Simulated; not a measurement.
Compare A (`[SiH3]C1=C[Se][SiH2]1`) with its isomer B (`C=C1[Se][SiH]1[SiH3]`).

Calculated with an electronic-structure code (gas phase, PBE0-D4/def2-TZVP geometries, no zero-point term in ΔE). CCSD(T)/CBS is the MP2 limit (def2-TZVPP, def2-QZVPP) plus CCSD(T) − MP2 in def2-TZVPP, frozen cores. DFT in def2-TZVPP. B3LYP here is the variant with VWN-RPA as its local correlation; programs differ in this. For Se outer-core shells are correlated without core-valence functions, which leaves a few kJ/mol of doubt a bond. Scalar relativity is left out up to krypton.

(1) Which is lower in electronic energy at CCSD(T)/CBS, and by how much? (Estimate.)

(2) Give E(B) − E(A) in kJ/mol with PBE0-D4, B3LYP-D4, MP2/def2-TZVPP, B2PLYP, r2SCAN-D4, CCSD/def2-TZVPP, ωB97M-V. (Best estimate.)

Largest T1 diagnostic: 0.013.

## Answers

(1) The calculation gave: A, by 48.7 kJ/mol.

(2) The calculation gave: PBE0-D4 37.9, B3LYP-D4 39.7, MP2/def2-TZVPP 56.2, B2PLYP 45.2, r2SCAN-D4 35.1, CCSD/def2-TZVPP 52.1, ωB97M-V 53.4. None reverses the order clearly.

From PBE to PBE0 (25 % exact exchange), in def2-TZVPP and without D4, E(B) − E(A) moves by +10.6 kJ/mol. In def2-TZVPP, CCSD(T) changes the Hartree–Fock value by −13.0 kJ/mol (the triples alone add −2.4 kJ/mol) and MP2 changes it by −6.4 kJ/mol.

Wall-clock times of runs on species here (11 atoms): PBE0-D4/def2-TZVPP single point (2 runs), 4.9 to 8.5 s each; B3LYP-D4/def2-TZVPP single point (2 runs), 7.5 to 13 s each; MP2/def2-QZVPP single point (2 runs), 40 to 63 s each; CCSD(T)/def2-TZVPP single point (2 runs), 5.4 to 9.2 min each. They ran on 4 threads of Arm Neoverse N1 or Arm Neoverse V2. The hosts were shared with other jobs. The program was a development build.
